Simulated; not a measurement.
Cf VII, configuration [Rn] 5f6.

Method: scalar-relativistic Kohn-Sham, BLYP, spin-polarised, spherical densities, finite nucleus; open shells are filled with parallel spins first (spin-orbit coupling, left out, can overturn this in heavy ions); Fermi nuclear charge, rms radius 5.84 fm (estimated from 0.836 A^(1/3) + 0.57 fm); computed with a radial shooting solver on a logarithmic mesh with Libxc functionals.

Energy parts (eV):
part                       energy
total                  -895432.50
kinetic                1082485.03
electron-nucleus      -2285846.76
Hartree                 322298.27
exchange-correlation    -14369.05

Orbitals (lengths in bohr, moments of r in powers of bohr; <r^-3> diverges for s and p1/2; r(90%) holds 90 % of the orbital's charge):
orbital	occ.	eigenvalue (eV)	<r^-3>	<r^4>	r(90%)
1s down	1	-135583.1	-	1.389e-07	0.0231
1s up	1	-135583.1	-	1.389e-07	0.0231
2s up	1	-26057.39	-	0.00001840	0.0815
2s down	1	-26057.36	-	0.00001840	0.0815
2p up	3	-21157.79	62460	0.00001794	0.0809
2p down	3	-21157.76	62460	0.00001794	0.0809
3s up	1	-6776.619	-	0.0006471	0.198
3s down	1	-6775.662	-	0.0006470	0.198
3p up	3	-5436.127	15530	0.0008121	0.210
3p down	3	-5435.114	15540	0.0008120	0.210
3d up	5	-4381.983	1622	0.0006330	0.198
3d down	5	-4381.183	1623	0.0006328	0.198
4s up	1	-1852.766	-	0.01265	0.413
4s down	1	-1852.156	-	0.01265	0.413
4p up	3	-1415.778	4226	0.01816	0.453
4p down	3	-1415.269	4224	0.01815	0.453
4d up	5	-1014.560	407.5	0.02240	0.479
4d down	5	-1013.988	407.4	0.02236	0.479
4f up	7	-603.9241	93.48	0.02332	0.485
4f down	7	-603.0097	93.47	0.02323	0.485
5s up	1	-490.0465	-	0.2088	0.829
5s down	1	-487.0942	-	0.2069	0.827
5p up	3	-350.5018	1079	0.3470	0.942
5p down	3	-346.7701	1088	0.3441	0.940
5d up	5	-213.6735	88.27	0.6450	1.10
5d down	5	-209.4093	89.03	0.6443	1.10
6s up	1	-134.6536	-	3.935	1.73
6s down	1	-131.2356	-	4.086	1.75
6p up	3	-96.9623	218.2	8.038	2.07
6p down	3	-94.5151	208.8	8.470	2.10
5f up	6	-86.2274	12.32	2.416	1.54
5f down	0	-82.0766	12.17	2.607	1.57

The highest occupied level is 5f up at -86.227 eV. The density falls to 0.001 e/bohr^3 at r = 3.00 bohr.

Run time: the run behind this took 0.31 s (wall time) on one thread (processor not recorded).
